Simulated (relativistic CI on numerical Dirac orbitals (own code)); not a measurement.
Line list: Electric-dipole lines, Rn XIX

Computed by Dirac-Coulomb-Breit CI, orbitals from a KLI potential per configuration, a model potential for QED, unscaled Slater integrals (own radial code, finite nucleus).

Configuration list (outside the closed core [Kr] 4d10): 4f14 5s2 5p6, 4f14 5s2 5p5 5d, 4f14 5s 5p6 5d, 4f14 5s2 5p5 5f, 4f14 5s 5p6 5f, 4f14 5s2 5p5 5g, 4f14 5s2 5p5 6s, 4f14 5s 5p6 5g, 4f14 5s2 5p5 6p, 4f13 5s2 5p6 5d, 4f14 5s2 5p5 6d, 4f14 5s 5p6 6s, 4f14 5s 5p6 6p, 4f14 5s2 5p5 7s, 4f13 5s2 5p6 6s, 4f14 5s2 5p5 6f, 4f14 5s2 5p5 7p, 4f14 5p6 5d2, 4f14 5p5 5d3, 4f14 5p5 5d2 5f, 4f14 5p5 5d2 5g, 4f14 5p5 5d2 6s, 4f14 5p6 5f2, 4f14 5p5 5d 5f2, 4f14 5p5 5f3, 4f14 5p5 5f2 5g, 4f14 5p5 5f2 6s. Double excitations out of closed p, d and f shells are left out; levels of such configurations are missing from the list, as are those of other unlisted configurations, and high levels can miss mixing partners. These lack a partner that the ground configuration has and come out too high: 4f14 5s2 5p5 6p, 4f13 5s2 5p6 5d, 4f14 5s2 5p5 6d, 4f14 5s2 5p5 7s, 4f13 5s2 5p6 6s.

| λ vac (nm) | Lower | Upper | A (s⁻¹) | gf | Branching (%) |
| --- | --- | --- | --- | --- | --- |
| 5.5056 | 4f14 5s2 5p6 1S_0 [1] | 4f13 5s2 5p6 5d 1P°_1 [49] | 8.24e+11 | 1.12e+00 | 100.0 |
| 9.4829 | 4f14 5s2 5p6 1S_0 [1] | 4f14 5s2 5p5 5d 1P°_1 [13] | 1.27e+12 | 5.13e+00 | 100.0 |
| 10.107 | 4f14 5s2 5p5 5d 3F°_4 [6] | 4f14 5s2 5p5 6p 3D_3 [31] | 1.66e+11 | 1.78e+00 | 66.1 |
| 10.941 | 4f14 5s2 5p5 5d 3P°_0 [2] | 4f14 5s2 5p5 5f 3D_1 [24] | 3.61e+11 | 1.94e+00 | 37.0 |
| 11.077 | 4f14 5s2 5p5 5d 3P°_1 [3] | 4f14 5s2 5p5 5f 3F_2 [25] | 1.88e+11 | 1.73e+00 | 39.6 |
| 11.148 | 4f14 5s2 5p5 5d 3P°_1 [3] | 4f14 5s2 5p5 5f 3D_1 [24] | 4.14e+11 | 2.31e+00 | 42.5 |
| 11.332 | 4f14 5s2 5p5 5d 3D°_2 [5] | 4f14 5s2 5p5 5f 3F_2 [25] | 1.41e+11 | 1.36e+00 | 29.6 |
| 11.564 | 4f14 5s2 5p5 5d 3F°_2 [10] | 4f14 5s2 5p5 5f 3G_3 [51] | 4.17e+11 | 5.85e+00 | 94.1 |
| 11.571 | 4f14 5s2 5p5 5d 3F°_3 [4] | 4f14 5s 5p6 5d 1D_2 [21] | 1.42e+11 | 1.42e+00 | 33.4 |
| 11.587 | 4f14 5s2 5p5 5d 3D°_2 [5] | 4f14 5s2 5p5 5f 1F_3 [22] | 2.75e+11 | 3.88e+00 | 60.9 |
| 11.591 | 4f14 5s2 5p5 5d 3F°_4 [6] | 4f14 5s 5p6 5d 3D_3 [26] | 1.44e+11 | 2.03e+00 | 19.8 |
| 11.594 | 4f14 5s2 5p5 5d 1D°_2 [7] | 4f14 5s2 5p5 5f 1D_2 [28] | 2.01e+11 | 2.03e+00 | 30.2 |
| 11.687 | 4f14 5s2 5p5 5d 3F°_3 [4] | 4f14 5s2 5p5 5f 3G_4 [19] | 4.02e+11 | 7.41e+00 | 92.7 |
| 11.744 | 4f14 5s2 5p5 5d 1D°_2 [7] | 4f14 5s 5p6 5d 3D_3 [26] | 3.28e+11 | 4.74e+00 | 45.0 |
| 12.071 | 4f14 5s2 5p5 5d 3D°_3 [8] | 4f14 5s 5p6 5d 3D_3 [26] | 1.94e+11 | 2.97e+00 | 26.7 |
| 12.114 | 4f14 5s2 5p5 5d 3P°_2 [11] | 4f14 5s2 5p5 5f 3D_3 [55] | 4.45e+11 | 6.85e+00 | 88.6 |
| 12.206 | 4f14 5s2 5p5 5d 3F°_4 [6] | 4f14 5s2 5p5 5f 3G_5 [20] | 3.93e+11 | 9.66e+00 | 100.0 |
| 12.252 | 4f14 5s2 5p5 6s 3P°_2 [14] | 4f14 5s 5p6 6s 3S_1 [80] | 3.67e+11 | 2.48e+00 | 71.5 |
| 12.278 | 4f14 5s2 5p5 5d 3F°_3 [12] | 4f14 5s2 5p5 5f 3G_4 [53] | 3.93e+11 | 7.99e+00 | 99.7 |
| 12.298 | 4f14 5s2 5p5 5f 3G_5 [20] | 4f14 5s 5p6 5f 3F°_4 [88] | 2.32e+11 | 4.73e+00 | 28.9 |
| 12.342 | 4f14 5s2 5p5 5d 3D°_3 [8] | 4f14 5s2 5p5 5f 3F_4 [23] | 3.59e+11 | 7.39e+00 | 88.6 |
| 12.552 | 4f14 5s2 5p5 5d 1P°_1 [13] | 4f14 5s2 5p5 5f 3F_2 [57] | 3.12e+11 | 3.68e+00 | 68.8 |
| 12.617 | 4f14 5s2 5p6 1S_0 [1] | 4f14 5s2 5p5 5d 3D°_1 [9] | 3.52e+11 | 2.52e+00 | 100.0 |
| 12.622 | 4f14 5s2 5p5 5f 3D_1 [24] | 4f14 5s 5p6 5f 3F°_2 [90] | 5.01e+11 | 5.98e+00 | 51.8 |
| 12.831 | 4f14 5s2 5p5 5f 1D_2 [28] | 4f14 5s 5p6 5f 1F°_3 [92] | 3.93e+11 | 6.78e+00 | 43.4 |
| 12.942 | 4f14 5s2 5p5 5d 3D°_1 [9] | 4f14 5s2 5p5 5f 1D_2 [28] | 2.75e+11 | 3.45e+00 | 41.2 |
| 12.943 | 4f14 5s2 5p5 5d 3F°_4 [6] | 4f14 5s 5p6 5d 3D_3 [18] | 1.03e+11 | 1.81e+00 | 66.1 |
| 12.993 | 4f14 5s 5p6 5d 3D_3 [26] | 4f14 5s 5p6 5f 3F°_4 [88] | 3.29e+11 | 7.50e+00 | 41.0 |
| 12.997 | 4f14 5s2 5p5 5d 3F°_3 [4] | 4f14 5s 5p6 5d 3D_2 [17] | 1.01e+11 | 1.28e+00 | 75.6 |
| 14.533 | 4f14 5s 5p6 5d 3D_3 [18] | 4f14 5s2 5p5 5g 3F°_4 [75] | 1.40e+11 | 3.98e+00 | 56.8 |
| 15.445 | 4f14 5s2 5p5 5f 3G_3 [51] | 4f14 5s2 5p5 5g 3H°_4 [108] | 2.67e+11 | 8.59e+00 | 96.6 |
| 15.559 | 4f14 5s2 5p5 5f 3G_4 [19] | 4f14 5s2 5p5 5g 3H°_5 [76] | 2.59e+11 | 1.04e+01 | 95.4 |
| 15.581 | 4f14 5s2 5p5 5f 1F_3 [22] | 4f14 5s2 5p5 5g 1G°_4 [77] | 2.45e+11 | 8.04e+00 | 87.3 |
| 15.660 | 4f14 5s2 5p5 5f 3D_3 [55] | 4f14 5s2 5p5 5g 3F°_4 [111] | 2.74e+11 | 9.07e+00 | 85.9 |
| 15.703 | 4f14 5s2 5p5 5f 3G_5 [20] | 4f14 5s2 5p5 5g 3H°_6 [74] | 2.64e+11 | 1.27e+01 | 99.9 |
| 15.755 | 4f14 5s2 5p5 5f 3G_4 [53] | 4f14 5s2 5p5 5g 3H°_5 [109] | 2.65e+11 | 1.09e+01 | 99.7 |
| 15.862 | 4f14 5s2 5p5 5f 3F_4 [23] | 4f14 5s2 5p5 5g 3G°_5 [78] | 2.49e+11 | 1.03e+01 | 91.9 |
| 15.988 | 4f14 5s2 5p5 5f 3F_2 [25] | 4f14 5s2 5p5 5g 1F°_3 [79] | 1.47e+11 | 3.95e+00 | 62.5 |
| 24.368 | 4f14 5s2 5p5 6p 3D_2 [29] | 4f14 5s2 5p5 6d 3F°_3 [64] | 7.16e+10 | 4.46e+00 | 50.4 |
| 27.032 | 4f14 5s2 5p5 6d 3F°_3 [64] | 4f14 5s2 5p5 6f 3G_4 [94] | 9.75e+10 | 9.61e+00 | 88.6 |
| 28.327 | 4f14 5s2 5p5 6d 3F°_4 [66] | 4f14 5s2 5p5 6f 3G_5 [95] | 9.42e+10 | 1.25e+01 | 94.1 |
| 28.449 | 4f14 5s2 5p5 6d 3D°_3 [70] | 4f14 5s2 5p5 6f 3F_4 [98] | 8.20e+10 | 8.96e+00 | 83.1 |
| 31.423 | 4f14 5s2 5p5 6p 3D_3 [31] | 4f14 5s2 5p5 6d 3F°_4 [66] | 5.54e+10 | 7.38e+00 | 51.9 |
| 31.586 | 4f14 5s2 5p5 6p 3P_2 [32] | 4f14 5s2 5p5 6d 3D°_3 [70] | 4.31e+10 | 4.51e+00 | 41.2 |
| 32.845 | 4f14 5s2 5p5 6s 3P°_2 [14] | 4f14 5s2 5p5 6p 3D_3 [31] | 3.22e+10 | 3.64e+00 | 12.8 |

Terms are leading LS components. Brackets give the number of a level in order of energy, since labels repeat. The list gives strong lines, with weight on those to low levels, without lines whose two gauges differ by over a factor of 2.5, among the lowest 213 of 3287 levels, so that lines to higher ones, which can be the strongest, are missing. Levels whose partners in the same complex of configurations lie outside the list can be far off, and so can their lines. Rates are taken at the computed energies, electric ones in the length gauge.

At this charge energies of transitions that change n are usually good to better than 1 %, and those within a shell (Δn = 0) to a few per cent.

LS names give the leading component of a level, which can be under half, so a name can repeat, a term be missing and a line seem to break the LS rules.

The run behind this took 7 s of wall time on one thread of Arm Neoverse N1. The host was shared with other jobs.
